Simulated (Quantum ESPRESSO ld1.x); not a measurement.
Md XXIV, configuration [Xe] 4f14 5d10 (the NIST ground configuration). All-electron calculation, Dirac Kohn-Sham, relativistic LDA (MacDonald-Vosko exchange, VWN5 correlation), spin-unpolarised, spherical densities, point nucleus. Program: ld1.x of Quantum ESPRESSO 7.5.

Normalised radial functions P(r) = r R(r) (large component), r in bohr:

r           4f5/2   4f7/2    5p1/2
0.0004969  0.0000  0.0000   0.0287
0.000647   0.0000  0.0000   0.0351
0.0008425  0.0000  0.0000   0.0431
0.001106   0.0000  0.0000   0.0536
0.00144    0.0000  0.0000   0.0668
0.001875   0.0000  0.0000   0.0838
0.002442   0.0000  0.0000   0.1059
0.003179   0.0000  0.0000   0.1345
0.00414    0.0000  0.0000   0.1715
0.005434   0.0001  0.0001   0.2202
0.007075   0.0002  0.0002   0.2787
0.009213   0.0006  0.0004   0.3468
0.012      0.0015  0.0011   0.4186
0.01562    0.0037  0.0029   0.4798
0.02034    0.0089  0.0073   0.5043
0.0267     0.0216  0.0183   0.4510
0.03477    0.0493  0.0433   0.2815
0.04527    0.1080  0.0972  -0.0185
0.05895    0.2234  0.2054  -0.3904
0.07676    0.4298  0.4023  -0.6650
0.09995    0.7554  0.7181  -0.6044
0.1312     1.2026  1.1597  -0.0643
0.1708     1.6472  1.6089   0.6659
0.2224     1.9203  1.8993   0.9724
0.2896     1.8532  1.8565   0.3892
0.3771     1.4344  1.4568  -0.7699
0.495      0.8357  0.8622  -1.5818
0.6446     0.3558  0.3737  -1.4335
0.8394     0.1009  0.1082  -0.7577
1.093      0.0170  0.0187  -0.2294
1.423      0.0014  0.0016  -0.0357
1.853      0.0000  0.0001  -0.0024

4f5/2: eigenvalue -1151.3 eV, 0 radial nodes, <r> = 0.294 bohr, 90 % of the charge inside 0.451 bohr. 4f7/2: eigenvalue -1131.5 eV, 0 radial nodes, <r> = 0.300 bohr, 90 % of the charge inside 0.458 bohr. 5p1/2: eigenvalue -895.95 eV, 3 radial nodes at r = 0.0446, 0.134, 0.318 bohr, <r> = 0.557 bohr, 90 % of the charge inside 0.787 bohr.

Run time: the calculation behind this took 0.92 s (wall time) on one thread of Intel Xeon at 2.6 GHz. The host was shared, so the time is rough.
